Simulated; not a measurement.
A set of 12 reactions (ligand exchange), with CCSD(T)/CBS values in kJ/mol:

```json
{"reaction": "`Cl[BH][SbH2]` + `C=NCO` → `C=NC[O][SbH2]` + `BCl`", "ΔE": "6.0"}
{"reaction": "`OBOCO` + `CC(=N)S` → `CC(=N)SBO` + `OCO`", "ΔE": "60.9"}
{"reaction": "`C[SiH2]S[SiH](C)Cl` + `C=C(O)F` → `C=C(F)O[SiH2]C` + `C[SiH](S)Cl`", "ΔE": "-22.2"}
{"reaction": "`C[N](C)[In]([NH2])[Cl]` + NH₃ → `C[N](C)[In]([NH2])[NH2]` + HCl", "ΔE": "120.8"}
{"reaction": "`O[SiH](O)[Si](F)(Cl)Cl` + CH₃SH → `CS[Si](F)(Cl)Cl` + `O[SiH2]O`", "ΔE": "-81.9"}
{"reaction": "`[BH2][Al]1[CH2][NH]1` + HCl → `[Cl][Al]1[CH2][NH]1` + BH₃", "ΔE": "-168.3"}
{"reaction": "`[GeH3][CH]=[Se]` + NH₃ → `[NH2][GeH3]` + `C=[Se]`", "ΔE": "-2.9"}
{"reaction": "`[InH2][BH][TeH]` + `N[SiH2]N` → `N[SiH2][NH][InH2]` + `B[TeH]`", "ΔE": "-55.5"}
{"reaction": "`C=C[SiH2][SiH3]` + `BNC=C` → `BN([SiH3])C=C` + `C=C[SiH3]`", "ΔE": "-31.3"}
{"reaction": "`[AlH2][O]B1CC1` + HCl → `ClB1CC1` + `[OH][AlH2]`", "ΔE": "41.8"}
{"reaction": "`N[SiH2][SiH2]CO` + `O=CO` → `O=CO[SiH2]CO` + `N[SiH3]`", "ΔE": "-95.4"}
{"reaction": "`CC[O][SnH3]` + HI → `[SnH3][I]` + `CCO`", "ΔE": "-98.2"}
```

Calculated with an electronic-structure code (gas phase, PBE0-D4/def2-TZVP geometries, no zero-point term in ΔE). CBS: MP2 limit from def2 TZ/QZ plus the TZ coupled-cluster correction, frozen cores. This one scheme is used for every species. Functionals use def2-TZVPP. B3LYP here is the variant with VWN-RPA as its local correlation; programs differ in this. def2 core potentials past Kr. For Ge, I, In, Sb, Se, Sn, Te outer-core shells are correlated without core-valence functions, which leaves a few kJ/mol of doubt a bond. Scalar relativity is left out up to krypton. Each species was taken in one conformer, which may not be the lowest. Close contacts that the SMILES don't draw, and that count in the energies: In···N 2.39 Å in `N[SiH2][NH][InH2]`.

**Question.** Give the mean, mean absolute and largest difference (level minus CCSD(T)/CBS, kJ/mol) for: B3LYP-D4, ωB97X-V, ωB97M-V, B2PLYP, PBE, r2SCAN, PBE0, HF/def2-TZVPP, MP2/def2-TZVPP, SCS-MP2/def2-TZVPP, CCSD/def2-TZVPP, HF/def2-QZVPP, MP2/CBS(def2), CCSD/CBS(def2). (Best estimate.)

**Answer.** The program gave:
```tsv
level	mean	mean absolute	largest
B3LYP-D4	3.0	5.2	11.3
ωB97X-V	1.3	3.3	-5.5
ωB97M-V	0.0	2.2	5.2
B2PLYP	0.4	4.1	-9.8
PBE	10.1	12.5	30.9
r2SCAN	3.5	4.5	13.7
PBE0	7.3	10.3	21.6
HF/def2-TZVPP	-3.1	14.0	-24.2
MP2/def2-TZVPP	-2.8	4.0	-10.5
SCS-MP2/def2-TZVPP	-3.3	5.1	-10.6
CCSD/def2-TZVPP	0.9	3.8	-8.6
HF/def2-QZVPP	-3.5	14.8	-26.1
MP2/CBS(def2)	-3.9	5.6	-12.4
CCSD/CBS(def2)	-0.1	2.3	-3.9
```

The largest T1 diagnostic in the set is 0.016, for `O=CO` (customary mark 0.02).

CCSD(T)/CBS is a level of theory with its own doubt, and the functionals carry their triple-zeta basis error, so these figures describe this set and don't rank the functionals.

Wall times of runs on species here (2 to 16 atoms): PBE0-D4/def2-TZVPP single point (45 runs), 0.2 to 8 s each on 2 to 4 threads, plus one NVIDIA H100 GPU for 6 of the runs; wB97X-V/def2-TZVPP single point (45 runs), 0.6 to 16 s each on 2 to 4 threads, plus one NVIDIA H100 GPU for 6 of the runs; MP2/def2-QZVPP single point (32 runs), 4.3 to 38 s each on 2 to 4 threads, plus one NVIDIA H100 GPU for 6 of the runs; PBE0-D4/def2-TZVP vibrational analysis (34 runs), 1.5 s to 4.5 min each on 2 to 4 threads, plus one NVIDIA H100 GPU for 2 of the runs. They ran on various AMD EPYC, Arm Neoverse and Intel Xeon processors (where recorded). Some hosts and some GPUs were shared, so the times are rough. The program was a development build.
